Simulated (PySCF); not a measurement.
C₂H₂Cl₂, SMILES Cl/C=C/Cl (connectivity only; charge and spin as stated), charge +1, multiplicity 2. Coordinates come from a PBE-D3(BJ)/def2-SVP optimisation. The multiplicity is an assumed one; other spin states were not compared.

Level of theory: PBE-D3(BJ)/def2-SVP in PySCF.

Harmonic wavenumbers (cm⁻¹): 162, 239, 357, 814, 830, 920, 939, 1197, 1226, 1427, 3111, 3113. Rotational constants (GHz): 49.32, 1.568, 1.520; symmetry number 2.

Problem. Work out the zero-point energy and the ideal-gas rigid-rotor harmonic-oscillator thermochemistry at 298.15 K and 1 atm.

Solution. ZPE = ½ Σ hcν = ½ × 14336 cm⁻¹ = 20.49 kcal/mol. H − E(el) = 23.97 kcal/mol. Entropy in cal/(mol K): translation 39.63, rotation 24.04, vibration 6.19, spin 1.38, total 71.23. G − E(el) = 2.73 kcal/mol. Cp = 15.82 cal/(mol K).
